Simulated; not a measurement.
# Nudged elastic band run: BH8N3

The input (input.yaml):

```yaml
crystal:
  periodic: [false, false, false]
  atoms:
    - { symbol: B, position_ang: [0.00893, -0.35045, -0.038557] }
    - { symbol: "N", position_ang: [-0.101143, 0.12168, 1.326995] }
    - { symbol: H, position_ang: [-0.927527, -0.107147, 1.879203] }
    - { symbol: H, position_ang: [0.730614, 0.152918, 1.916771] }
    - { symbol: "N", position_ang: [1.288147, -0.324588, -0.693488] }
    - { symbol: H, position_ang: [1.382031, -0.480833, -1.695107] }
    - { symbol: H, position_ang: [2.065502, 0.211338, -0.312621] }
    - { symbol: "N", position_ang: [-1.151657, -0.850455, -0.719925] }
    - { symbol: H, position_ang: [-2.080964, -0.807347, -0.30753] }
    - { symbol: H, position_ang: [-1.178678, -0.970501, -1.730301] }
    - { symbol: H, position_ang: [-0.448222, 3.309079, 1.696771] }
    - { symbol: H, position_ang: [-0.377432, 2.550106, 1.558188] }
basis:
  gaussian: { orbitals: def2-SVP }
hamiltonian:
  xc: pbe
  dispersion: d4
neb:
  order_check: false
  images: 7
  f_tol: 0.03
  max_iterations: 60
  final_atoms:
    - { symbol: B, position_ang: [0.06680706, 0.57389832, -0.90372398] }
    - { symbol: "N", position_ang: [-0.1232987, 0.49144483, 2.45176262] }
    - { symbol: H, position_ang: [-0.60047753, 0.21429874, 1.57673625] }
    - { symbol: H, position_ang: [-0.29618269, -0.28429536, 3.10760606] }
    - { symbol: "N", position_ang: [1.35200304, 0.03265558, -1.13389473] }
    - { symbol: H, position_ang: [1.58449207, -0.95532951, -1.03465282] }
    - { symbol: H, position_ang: [2.17058427, 0.63108965, -1.21569796] }
    - { symbol: "N", position_ang: [-1.07799995, -0.22605403, -0.60244533] }
    - { symbol: H, position_ang: [-1.07870425, -1.24651524, -0.62093843] }
    - { symbol: H, position_ang: [-2.01450749, 0.17250124, -0.60221913] }
    - { symbol: H, position_ang: [-0.08176181, 1.7822716, -0.96356884] }
    - { symbol: H, position_ang: [-0.69135303, 1.26783417, 2.82143528] }
  initial_path:
    images:
      - { positions_ang: [[0.00893, -0.35045, -0.038557], [-0.101143, 0.12168, 1.326995], [-0.927527, -0.107147, 1.879203], [0.730614, 0.152918, 1.916771], [1.288147, -0.324588, -0.693488], [1.382031, -0.480833, -1.695107], [2.065502, 0.211338, -0.312621], [-1.151657, -0.850455, -0.719925], [-2.080964, -0.807347, -0.30753], [-1.178678, -0.970501, -1.730301], [-0.448222, 3.309079, 1.696771], [-0.377432, 2.550106, 1.558188]] }
      - { positions_ang: [[0.00900671, -0.27129452, -0.01973696], [-0.08213012, 0.15854706, 1.47327049], [-0.92182737, -0.06472787, 2.02598608], [0.75680898, 0.27588746, 2.03860819], [1.30734271, -0.2738389, -0.69748083], [1.50102247, -0.62440387, -1.47251139], [1.99888198, 0.34648235, -0.51558727], [-1.19335563, -0.68614862, -0.72669489], [-2.05300974, -0.855764, -0.36277718], [-1.27794939, -0.60148949, -1.67309066], [-0.45241712, 2.82123715, 1.3423785], [-0.38277248, 2.22931324, 1.46803494]] }
      - { positions_ang: [[0.00908341, -0.19213904, -0.00091693], [-0.06311724, 0.19541412, 1.61954598], [-0.91612773, -0.02230873, 2.17276916], [0.78300396, 0.39885692, 2.16044538], [1.32653842, -0.2230898, -0.70147367], [1.62001393, -0.76797473, -1.24991578], [1.93226195, 0.4816267, -0.71855354], [-1.23505426, -0.52184223, -0.73346479], [-2.02505548, -0.90418101, -0.41802437], [-1.37722079, -0.23247797, -1.61588031], [-0.45661224, 2.3333953, 0.98798599], [-0.38811296, 1.90852048, 1.37788188]] }
      - { positions_ang: [[0.00916012, -0.11298356, 0.01790311], [-0.04410436, 0.23228118, 1.76582146], [-0.9104281, 0.0201104, 2.31955224], [0.80919895, 0.52182638, 2.28228257], [1.34573413, -0.1723407, -0.7054665], [1.7390054, -0.9115456, -1.02732018], [1.86564193, 0.61677105, -0.92151982], [-1.27675289, -0.35753585, -0.74023468], [-1.99710122, -0.95259801, -0.47327155], [-1.47649218, 0.13653354, -1.55866997], [-0.46080736, 1.84555345, 0.63359349], [-0.39345344, 1.58772772, 1.28772882]] }
      - { positions_ang: [[0.00923683, -0.03382808, 0.03672315], [-0.02509148, 0.26914824, 1.91209695], [-0.90472846, 0.06252954, 2.46633533], [0.83539393, 0.64479584, 2.40411976], [1.36492985, -0.1215916, -0.70945934], [1.85799686, -1.05511646, -0.80472457], [1.79902191, 0.7519154, -1.12448609], [-1.31845152, -0.19322946, -0.74700458], [-1.96914696, -1.00101502, -0.52851874], [-1.57576357, 0.50554506, -1.50145962], [-0.46500247, 1.3577116, 0.27920099], [-0.39879392, 1.26693496, 1.19757576]] }
      - { positions_ang: [[0.02362939, 0.11810352, -0.19838863], [-0.04964328, 0.32472239, 2.04701337], [-0.82866573, 0.10047184, 2.24393556], [0.55249977, 0.41252304, 2.57999133], [1.36169814, -0.08302981, -0.81556819], [1.78962066, -1.03016973, -0.86220663], [1.8919125, 0.72170896, -1.14728906], [-1.25833862, -0.2014356, -0.71086477], [-1.74653628, -1.06239007, -0.55162366], [-1.68544955, 0.4222841, -1.2766495], [-0.36919231, 1.4638516, -0.03149147], [-0.4719337, 1.26715976, 1.60354064]] }
      - { positions_ang: [[0.03802195, 0.27003512, -0.43350041], [-0.07419509, 0.38029654, 2.18192979], [-0.75260299, 0.13841414, 2.02153579], [0.26960562, 0.18025024, 2.75586291], [1.35846644, -0.04446801, -0.92167703], [1.72124447, -1.00522299, -0.91968869], [1.98480309, 0.69150253, -1.17009203], [-1.19822573, -0.20964175, -0.67472495], [-1.5239256, -1.12376513, -0.57472858], [-1.79513553, 0.33902315, -1.05183938], [-0.27338214, 1.5699916, -0.34218393], [-0.54507348, 1.26738457, 2.00950552]] }
      - { positions_ang: [[0.05241451, 0.42196672, -0.66861219], [-0.0987469, 0.43587068, 2.31684621], [-0.67654026, 0.17635644, 1.79913602], [-0.01328853, -0.05202256, 2.93173448], [1.35523474, -0.00590621, -1.02778588], [1.65286827, -0.98027625, -0.97717075], [2.07769368, 0.66129609, -1.19289499], [-1.13811284, -0.21784789, -0.63858514], [-1.30131493, -1.18514018, -0.59783351], [-1.90482151, 0.2557622, -0.82702925], [-0.17757198, 1.6761316, -0.65287638], [-0.61821325, 1.26760937, 2.4154704]] }
      - { positions_ang: [[0.06680706, 0.57389832, -0.90372398], [-0.1232987, 0.49144483, 2.45176262], [-0.60047753, 0.21429874, 1.57673625], [-0.29618269, -0.28429536, 3.10760606], [1.35200304, 0.03265558, -1.13389473], [1.58449207, -0.95532951, -1.03465282], [2.17058427, 0.63108965, -1.21569796], [-1.07799995, -0.22605403, -0.60244533], [-1.07870425, -1.24651524, -0.62093843], [-2.01450749, 0.17250124, -0.60221913], [-0.08176181, 1.7822716, -0.96356884], [-0.69135303, 1.26783417, 2.82143528]] }
```

Command:

```bash
$ dft run input.yaml --threads 2 --pin off --max-ram 3072MiB --backend cpu --events-out ev --progress --plain --runs-dir out
```

Output, in part (warnings, iteration lines):

```
NEB end point (image 0): max|allowed force component| = 6.187e-3 eV/Å (the criterion of neb.relax_end_points is 1.000e-2)
NEB end point (image 8): max|allowed force component| = 1.885e-2 eV/Å (the criterion of neb.relax_end_points is 1.000e-2)
NEB iter   1: max|band force component| = 3.686e1 eV/Å  barrier→ = 11.4727 eV  barrier← = 11.0358 eV  Δτ_max = 0.2000 Å  (242 SCF iters)
NEB iter   2: max|band force component| = 5.507e0 eV/Å  barrier→ = 3.2594 eV  barrier← = 2.8225 eV  Δτ_max = 0.2000 Å  (237 SCF iters)
NEB iter   3: max|band force component| = 2.871e0 eV/Å  barrier→ = 2.4857 eV  barrier← = 2.0488 eV  Δτ_max = 0.2000 Å  (221 SCF iters)
NEB iter   4: max|band force component| = 1.609e0 eV/Å  barrier→ = 2.0805 eV  barrier← = 1.6435 eV  Δτ_max = 0.2000 Å  (201 SCF iters)
NEB iter   5: max|band force component| = 2.298e0 eV/Å  barrier→ = 1.6314 eV  barrier← = 1.1944 eV  Δτ_max = 0.1006 Å  (201 SCF iters)
NEB iter   6: max|band force component| = 6.408e-1 eV/Å  barrier→ = 1.4206 eV  barrier← = 0.9836 eV  Δτ_max = 0.1976 Å  (198 SCF iters)
NEB iter   7: max|band force component| = 1.065e0 eV/Å  barrier→ = 1.2820 eV  barrier← = 0.8451 eV  Δτ_max = 0.1003 Å  (199 SCF iters)
NEB iter   8: max|band force component| = 1.811e0 eV/Å  barrier→ = 1.3493 eV  barrier← = 0.9124 eV  CI = image 3  Δτ_max = 0.2000 Å  (194 SCF iters)
NEB iter   9: max|band force component| = 1.780e0 eV/Å  barrier→ = 1.5628 eV  barrier← = 1.1259 eV  CI = image 3  Δτ_max = 0.1009 Å  (220 SCF iters)
NEB iter  10: max|band force component| = 1.715e0 eV/Å  barrier→ = 1.6099 eV  barrier← = 1.1730 eV  CI = image 3  Δτ_max = 0.1991 Å  (195 SCF iters)
NEB iter  11: max|band force component| = 1.441e0 eV/Å  barrier→ = 1.7364 eV  barrier← = 1.2994 eV  CI = image 3  Δτ_max = 0.1977 Å  (213 SCF iters)
NEB iter  12: max|band force component| = 1.323e0 eV/Å  barrier→ = 1.8593 eV  barrier← = 1.4224 eV  CI = image 3  Δτ_max = 0.1978 Å  (202 SCF iters)
NEB iter  13: max|band force component| = 8.920e-1 eV/Å  barrier→ = 2.0162 eV  barrier← = 1.5793 eV  CI = image 3  Δτ_max = 0.2000 Å  (202 SCF iters)
NEB iter  14: max|band force component| = 4.939e-1 eV/Å  barrier→ = 2.0306 eV  barrier← = 1.5937 eV  CI = image 3  Δτ_max = 0.1227 Å  (209 SCF iters)
NEB iter  15: max|band force component| = 3.757e-1 eV/Å  barrier→ = 2.0010 eV  barrier← = 1.5641 eV  CI = image 3  Δτ_max = 0.0780 Å  (200 SCF iters)
NEB iter  16: max|band force component| = 2.861e-1 eV/Å  barrier→ = 1.9866 eV  barrier← = 1.5497 eV  CI = image 3  Δτ_max = 0.1223 Å  (201 SCF iters)
NEB iter  17: max|band force component| = 3.796e-1 eV/Å  barrier→ = 1.9819 eV  barrier← = 1.5450 eV  CI = image 3  Δτ_max = 0.0650 Å  (199 SCF iters)
NEB iter  18: max|band force component| = 1.347e-1 eV/Å  barrier→ = 1.9785 eV  barrier← = 1.5416 eV  CI = image 3  Δτ_max = 0.1295 Å  (204 SCF iters)
NEB iter  19: max|band force component| = 2.108e-1 eV/Å  barrier→ = 1.9794 eV  barrier← = 1.5425 eV  CI = image 3  Δτ_max = 0.0651 Å  (199 SCF iters)
NEB iter  20: max|band force component| = 1.080e-1 eV/Å  barrier→ = 1.9791 eV  barrier← = 1.5422 eV  CI = image 3  Δτ_max = 0.0650 Å  (197 SCF iters)
NEB iter  21: max|band force component| = 1.230e-1 eV/Å  barrier→ = 1.9788 eV  barrier← = 1.5419 eV  CI = image 3  Δτ_max = 0.0326 Å  (201 SCF iters)
NEB iter  22: max|band force component| = 8.792e-2 eV/Å  barrier→ = 1.9787 eV  barrier← = 1.5417 eV  CI = image 3  Δτ_max = 0.0326 Å  (199 SCF iters)
NEB iter  23: max|band force component| = 6.718e-2 eV/Å  barrier→ = 1.9785 eV  barrier← = 1.5416 eV  CI = image 3  Δτ_max = 0.0326 Å  (200 SCF iters)
NEB iter  24: max|band force component| = 6.682e-2 eV/Å  barrier→ = 1.9783 eV  barrier← = 1.5413 eV  CI = image 3  Δτ_max = 0.0326 Å  (198 SCF iters)
NEB iter  25: max|band force component| = 6.570e-2 eV/Å  barrier→ = 1.9780 eV  barrier← = 1.5411 eV  CI = image 3  Δτ_max = 0.0326 Å  (196 SCF iters)
NEB iter  26: max|band force component| = 8.185e-2 eV/Å  barrier→ = 1.9777 eV  barrier← = 1.5407 eV  CI = image 3  Δτ_max = 0.0163 Å  (202 SCF iters)
NEB iter  27: max|band force component| = 4.771e-2 eV/Å  barrier→ = 1.9774 eV  barrier← = 1.5405 eV  CI = image 3  Δτ_max = 0.0326 Å  (197 SCF iters)
NEB iter  28: max|band force component| = 5.288e-2 eV/Å  barrier→ = 1.9770 eV  barrier← = 1.5401 eV  CI = image 3  Δτ_max = 0.0326 Å  (196 SCF iters)
NEB iter  29: max|band force component| = 5.185e-2 eV/Å  barrier→ = 1.9766 eV  barrier← = 1.5397 eV  CI = image 3  Δτ_max = 0.0326 Å  (202 SCF iters)
NEB iter  30: max|band force component| = 5.294e-2 eV/Å  barrier→ = 1.9762 eV  barrier← = 1.5392 eV  CI = image 3  Δτ_max = 0.0163 Å  (189 SCF iters)
NEB iter  31: max|band force component| = 5.278e-2 eV/Å  barrier→ = 1.9759 eV  barrier← = 1.5389 eV  CI = image 3  Δτ_max = 0.0326 Å  (190 SCF iters)
NEB iter  32: max|band force component| = 6.315e-2 eV/Å  barrier→ = 1.9753 eV  barrier← = 1.5384 eV  CI = image 3  Δτ_max = 0.0648 Å  (196 SCF iters)
NEB iter  33: max|band force component| = 6.443e-2 eV/Å  barrier→ = 1.9744 eV  barrier← = 1.5374 eV  CI = image 3  Δτ_max = 0.0650 Å  (189 SCF iters)
NEB iter  34: max|band force component| = 7.996e-2 eV/Å  barrier→ = 1.9728 eV  barrier← = 1.5359 eV  CI = image 3  Δτ_max = 0.0325 Å  (196 SCF iters)
NEB iter  35: max|band force component| = 8.104e-2 eV/Å  barrier→ = 1.9718 eV  barrier← = 1.5349 eV  CI = image 3  Δτ_max = 0.0326 Å  (192 SCF iters)
NEB iter  36: max|band force component| = 3.701e-2 eV/Å  barrier→ = 1.9707 eV  barrier← = 1.5338 eV  CI = image 3  Δτ_max = 0.0651 Å  (196 SCF iters)
NEB iter  37: max|band force component| = 8.426e-2 eV/Å  barrier→ = 1.9684 eV  barrier← = 1.5314 eV  CI = image 3  Δτ_max = 0.0326 Å  (202 SCF iters)
NEB iter  38: max|band force component| = 1.173e-1 eV/Å  barrier→ = 1.9671 eV  barrier← = 1.5302 eV  CI = image 3  Δτ_max = 0.0163 Å  (196 SCF iters)
NEB iter  39: max|band force component| = 5.667e-2 eV/Å  barrier→ = 1.9664 eV  barrier← = 1.5295 eV  CI = image 3  Δτ_max = 0.0326 Å  (195 SCF iters)
NEB iter  40: max|band force component| = 5.497e-2 eV/Å  barrier→ = 1.9651 eV  barrier← = 1.5281 eV  CI = image 3  Δτ_max = 0.0651 Å  (198 SCF iters)
NEB iter  41: max|band force component| = 5.659e-2 eV/Å  barrier→ = 1.9623 eV  barrier← = 1.5254 eV  CI = image 3  Δτ_max = 0.0651 Å  (201 SCF iters)
NEB iter  42: max|band force component| = 4.560e-2 eV/Å  barrier→ = 1.9597 eV  barrier← = 1.5228 eV  CI = image 3  Δτ_max = 0.0651 Å  (201 SCF iters)
NEB iter  43: max|band force component| = 1.114e-1 eV/Å  barrier→ = 1.9573 eV  barrier← = 1.5204 eV  CI = image 3  Δτ_max = 0.0326 Å  (201 SCF iters)
NEB iter  44: max|band force component| = 6.464e-2 eV/Å  barrier→ = 1.9561 eV  barrier← = 1.5192 eV  CI = image 3  Δτ_max = 0.0326 Å  (197 SCF iters)
NEB iter  45: max|band force component| = 3.539e-2 eV/Å  barrier→ = 1.9550 eV  barrier← = 1.5180 eV  CI = image 3  Δτ_max = 0.0652 Å  (199 SCF iters)
NEB iter  46: max|band force component| = 8.985e-2 eV/Å  barrier→ = 1.9530 eV  barrier← = 1.5160 eV  CI = image 3  Δτ_max = 0.0327 Å  (198 SCF iters)
NEB iter  47: max|band force component| = 2.349e-1 eV/Å  barrier→ = 1.9519 eV  barrier← = 1.5150 eV  CI = image 3  Δτ_max = 0.0163 Å  (195 SCF iters)
NEB iter  48: max|band force component| = 5.702e-2 eV/Å  barrier→ = 1.9514 eV  barrier← = 1.5145 eV  CI = image 3  Δτ_max = 0.0326 Å  (199 SCF iters)
NEB iter  49: max|band force component| = 4.237e-2 eV/Å  barrier→ = 1.9506 eV  barrier← = 1.5137 eV  CI = image 3  Δτ_max = 0.0653 Å  (191 SCF iters)
NEB iter  50: max|band force component| = 6.463e-2 eV/Å  barrier→ = 1.9499 eV  barrier← = 1.5130 eV  CI = image 3  Δτ_max = 0.0651 Å  (192 SCF iters)
NEB iter  51: max|band force component| = 8.246e-2 eV/Å  barrier→ = 1.9493 eV  barrier← = 1.5124 eV  CI = image 3  Δτ_max = 0.0650 Å  (190 SCF iters)
NEB iter  52: max|band force component| = 5.926e-2 eV/Å  barrier→ = 1.9487 eV  barrier← = 1.5117 eV  CI = image 3  Δτ_max = 0.0650 Å  (200 SCF iters)
NEB iter  53: max|band force component| = 7.195e-2 eV/Å  barrier→ = 1.9482 eV  barrier← = 1.5113 eV  CI = image 3  Δτ_max = 0.0326 Å  (200 SCF iters)
NEB iter  54: max|band force component| = 8.632e-2 eV/Å  barrier→ = 1.9480 eV  barrier← = 1.5111 eV  CI = image 3  Δτ_max = 0.0163 Å  (199 SCF iters)
NEB iter  55: max|band force component| = 1.189e-1 eV/Å  barrier→ = 1.9477 eV  barrier← = 1.5107 eV  CI = image 3  Δτ_max = 0.0081 Å  (202 SCF iters)
NEB iter  56: max|band force component| = 3.990e-2 eV/Å  barrier→ = 1.9476 eV  barrier← = 1.5107 eV  CI = image 3  Δτ_max = 0.0163 Å  (203 SCF iters)
NEB iter  57: max|band force component| = 3.681e-2 eV/Å  barrier→ = 1.9475 eV  barrier← = 1.5106 eV  CI = image 3  Δτ_max = 0.0326 Å  (189 SCF iters)
NEB iter  58: max|band force component| = 4.104e-2 eV/Å  barrier→ = 1.9475 eV  barrier← = 1.5105 eV  CI = image 3  Δτ_max = 0.0650 Å  (186 SCF iters)
NEB iter  59: max|band force component| = 4.791e-2 eV/Å  barrier→ = 1.9474 eV  barrier← = 1.5105 eV  CI = image 3  Δτ_max = 0.0652 Å  (194 SCF iters)
NEB iter  60: max|band force component| = 7.268e-2 eV/Å  barrier→ = 1.9474 eV  barrier← = 1.5104 eV  CI = image 3  Δτ_max = 0.0326 Å  (193 SCF iters)
Error: NEB band did not converge after 60 iterations: max|band force component| = 7.27e-2 eV/Å (threshold 3.0e-2); raise `neb.max_iterations` in a new run, which can start from the last band evaluated (`neb.initial_path`, with `crystal.atoms` and `neb.final_atoms` set to its first and last images), …
```

The run ended unconverged. The band didn't meet its force threshold, so its energies are provisional: the largest band force was still 0.07 eV/Å, and over the last iterations the top stayed at 1.95 eV. Neighbouring images lie up to 1.7 Å apart, so the band is torn or far too coarse. The orbitals stay closed-shell, which can raise the energy where a bond breaks towards radicals; this wasn't checked here.

Final band (atoms are numbered from 1 in the order of the input):

| image | path coordinate (Å) | energy (kcal/mol) | B1–N2 (Å) | H11–H12 (Å) | B1–H11 (Å) |
| --- | --- | --- | --- | --- | --- |
| 0 | 0.00 | 0.0 | 1.45 | 0.77 | 4.08 |
| 1 | 1.16 | 0.3 | 1.45 | 0.77 | 3.53 |
| 2 | 2.33 | 3.6 | 1.45 | 0.78 | 2.70 |
| 3 | 3.49 | 44.9 | 1.61 | 1.12 | 1.55 |
| 4 | 5.18 | 16.7 | 1.74 | 2.46 | 1.25 |
| 5 | 6.88 | 19.6 | 1.73 | 2.43 | 1.24 |
| 6 | 8.55 | 16.7 | 1.73 | 2.53 | 1.25 |
| 7 | 10.22 | 12.9 | 2.81 | 3.09 | 1.22 |
| 8 | 11.89 | 10.1 | 3.36 | 3.87 | 1.22 |

Run time: 22 min on 2 threads of Intel(R) Xeon(R) Processor @ 2.50GHz (Skylake/Cascade Lake), on a shared host, peak memory 0.15 GiB.
